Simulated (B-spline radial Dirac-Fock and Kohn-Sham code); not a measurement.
Binding energies of Th²⁷⁺

System: thorium as Th²⁷⁺, [Kr] 4d10 4f14 5s2 5p1; nuclear rms radius 5.7848 fm (A = 232).

Model: ΔSCF Dirac-Fock with Breit, self-energy and vacuum polarisation, finite nucleus, configuration average. Program: a B-spline atomic structure program. The model has no electron correlation. Energies are counted from the vacuum level.

All terms are in eV, carry their sign (relaxation lowers the binding energy) and add up to the binding energy; ⟨r⟩ is the mean radius of the orbital in the initial state.

```csv
subshell,−ε (Koopmans),relaxation,Gaunt,retardation,self-energy,vacuum polarisation,binding energy,⟨r⟩ (bohr)
K,111169.1,-87.54,-491.34,47.12,-312.39,75.54,110400.5,0.014
L1,21362.3,-47.31,-59.21,4.56,-50.33,11.68,21221.7,0.058
L2,20584.9,-52.80,-100.04,9.75,-3.87,1.24,20439.2,0.048
L3,17145.3,-47.32,-64.25,15.08,-4.57,-0.36,17043.9,0.057
M1,5955.6,-21.92,-11.94,0.94,-11.85,2.72,5913.6,0.152
M2,5603.6,-23.36,-20.08,1.66,-1.22,0.32,5560.9,0.143
M3,4805.3,-20.48,-12.55,3.09,-1.21,-0.11,4774.1,0.161
M4,4249.1,-23.82,-9.25,0.95,0.75,-0.12,4217.6,0.139
M5,4086.3,-22.85,-6.60,1.03,0.34,-0.12,4058.1,0.144
N1,2042.9,-5.35,-3.07,0.28,-3.16,0.73,2032.4,0.329
N2,1883.2,-5.52,-5.03,0.44,-0.27,0.08,1872.8,0.328
N3,1671.8,-4.33,-2.99,0.80,-0.28,-0.04,1664.9,0.361
N4,1416.7,-4.62,-1.86,0.20,0.21,-0.04,1410.6,0.358
N5,1376.9,-4.25,-1.22,0.22,0.11,-0.04,1371.7,0.368
N6,1043.0,-4.94,-0.34,0.00,0.19,-0.03,1037.9,0.354
N7,1032.8,-4.74,-0.05,0.00,0.15,-0.03,1028.1,0.359
O1,912.1,-0.53,-0.97,0.09,-0.94,0.22,909.9,0.648
"O2,3",810.9,-0.40,-1.11,0.22,-0.08,0.00,809.5,0.714
```

For the deepest level, K (1s), the Breit terms make up -0.402 % of the binding energy, QED -0.215 % and orbital relaxation -0.079 %.

Spin-orbit splittings: 2p 3395.4 eV, 3p 786.9 eV, 3d 159.5 eV, 4p 207.9 eV, 4d 38.92 eV, 4f 9.75 eV.

Going to the tabulated ground configuration of the next ion removes an electron from O2,3 (5p), computed at 809.5 eV. NIST lists 870 ± 40 eV as the ionisation energy of this species (theoretical), +60.50 eV from the computed value. Where a p, d or f shell is open in either ion the computed value averages over both j values and all terms, while the table refers to the lowest levels; that difference holds spin-orbit splitting (largest in heavy or highly charged ions), term energies where several electrons share open shells, and correlation, and it can reach 10 % or more.
